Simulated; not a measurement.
Neutral einsteinium, 99 electrons, occupied as [Rn] 5f(up 5.5, down 5.5) 7s2 (fractional occupations, a model configuration). Method: non-relativistic Kohn-Sham, LDA (Slater exchange, Perdew-Wang correlation), spin-polarised, spherical densities, point nucleus; relativity is left out, which matters for an element this heavy; computed with a radial shooting solver on a logarithmic mesh with Libxc functionals.

Normalised radial functions P(r) = r R(r), r in bohr:

r	5f	7s
0.002216	0.0000	0.0186
0.0026	0.0000	0.0209
0.003076	0.0000	0.0235
0.003609	0.0000	0.0260
0.004236	0.0000	0.0284
0.005011	0.0000	0.0307
0.00588	0.0000	0.0325
0.006956	0.0000	0.0336
0.008162	0.0001	0.0335
0.009579	0.0002	0.0321
0.01133	0.0003	0.0285
0.0133	0.0005	0.0229
0.01573	0.0010	0.0143
0.01846	0.0017	0.0035
0.02166	0.0030	-0.0094
0.02562	0.0054	-0.0243
0.03007	0.0093	-0.0381
0.03557	0.0160	-0.0494
0.04174	0.0264	-0.0541
0.04938	0.0437	-0.0497
0.05795	0.0689	-0.0344
0.068	0.1053	-0.0088
0.08044	0.1587	0.0250
0.0944	0.2256	0.0557
0.1117	0.3112	0.0746
0.131	0.4010	0.0697
0.1538	0.4862	0.0381
0.1819	0.5495	-0.0169
0.2135	0.5602	-0.0714
0.2525	0.4941	-0.1036
0.2963	0.3433	-0.0899
0.3506	0.0961	-0.0265
0.4114	-0.1992	0.0586
0.4828	-0.5095	0.1291
0.5711	-0.7945	0.1466
0.6702	-0.9798	0.0926
0.7928	-1.0580	-0.0208
0.9303	-1.0265	-0.1401
1.092	-0.9169	-0.2238
1.291	-0.7543	-0.2375
1.516	-0.5867	-0.1706
1.793	-0.4226	-0.0323
2.104	-0.2910	0.1333
2.469	-0.1885	0.2970
2.921	-0.1115	0.4341
3.427	-0.0629	0.5119
4.054	-0.0317	0.5297
4.758	-0.0150	0.4892
5.628	-0.0061	0.4009
6.605	-0.0022	0.2953
7.751	-0.0007	0.1923
9.169	-0.0002	0.1058
10.76	0.0000	0.0513
12.73	0.0000	0.0200
14.94	0.0000	0.0068

5f: eigenvalue -13.217 eV, 1 radial node at r = 0.370 bohr, <r> = 1.05 bohr, 90 % of the charge inside 1.67 bohr. 7s: eigenvalue -3.442 eV, 6 radial nodes at r = 0.0193, 0.0712, 0.173, 0.369, 0.771, 1.85 bohr, <r> = 4.58 bohr, 90 % of the charge inside 6.74 bohr.

Time and hardware: the run behind this took 0.2 s of wall time on one thread (processor not recorded).
